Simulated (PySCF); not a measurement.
## Identify the compound

The spectra below were simulated for a compound C$_{8}$H$_{9}$OP.

1H NMR (300 MHz, computed): δ 9.15 (m, 1H), 8.07 (m, 1H), 7.70 (m, 1H), 3.07 (m, 3H), 2.60 (s, 3H).

13C{1H} NMR (computed): δ 211.4, 178.7, 168.5, 149.5, 136.0, 132.4, 33.0, 26.6.

[PySCF: GFN2-xTB structure; shielding tensors at PBE0/pcSseg-1 (GIAO); relativity neglected; in vacuum; fast rotation and ring inversion assumed for equivalent nuclei; one conformer]

Scale: 1H (31.72 ppm) and 13C (186.93 ppm) vs TMS (reference shieldings calculated alike).

Choose the structure that fits.
A. CC(=O)c1cpccc1C
B. CC(=O)c1ccpcc1C
C. CC(=O)c1cpcc(C)c1
D. Cc1cpc(C)c(C=O)c1
E. CC(=O)c1cccpc1C

Results:

E. 

- 8 carbon signals for 8 carbons: no two carbons are equivalent.
- Carbon types of the structure: 3 × C, 3 × CH, 2 × CH3, which accounts for all hydrogens.
- δC 211.4: ketone carbonyl carbon; the double bond to the heteroatom, with no lone-pair donor beside it, deshields it most.
- δC 178.7, 149.5: substituted aromatic carbon.
- δC 168.5, 136.0, 132.4: aromatic CH.
- δC 33.0: methyl carbon α to a carbonyl; the adjacent C=O deshields it moderately.
- δH 9.15, 8.07, 7.70: hydrogen on an aromatic CH; ring-current deshielding.

The others: CC(=O)c1cpccc1C has carbons computed at 211.7, 167.7, 161.8, 150.7, 143.4, 142.1, 33.0, 26.0; Cc1cpc(C)c(C=O)c1 has carbons computed at 195.1, 180.3, 171.9, 147.8, 139.3, 137.2, 27.4, 23.7; CC(=O)c1cpcc(C)c1 has carbons computed at 201.8, 169.4, 161.4, 149.9, 142.9, 137.2, 28.8, 28.0; CC(=O)c1ccpcc1C has carbons computed at 208.3, 167.5, 161.8, 149.7, 141.6, 138.8, 32.5, 29.5.

Splittings by 31P in the carbon and heteronuclear signals aren't shown, as no couplings were computed. Shifts are as computed. Against solution values, carbons near 30 ppm lie about +3 ppm off and those near 130 ppm about +5 ppm. Of 1211 compounds with measured shifts, 218 miss one by over three times the rms of a fit or turn the order of signals round; such compounds aren't used in these exercises. No couplings were computed; multiplicities are counted from neighbouring protons, with m where these are inequivalent, close in shift, in a saturated or five-membered ring or joined by F or P, and br s for small geminal =CH2 splittings.

Cost: 5 timed runs behind this (PBE0/pcSseg-1 NMR shielding; inputs of 19 atoms) needed 32 to 60 s of wall time each (median 46 s), on one thread of various Arm Neoverse and Intel Xeon processors (where recorded). Some hosts were shared, so the times are rough.
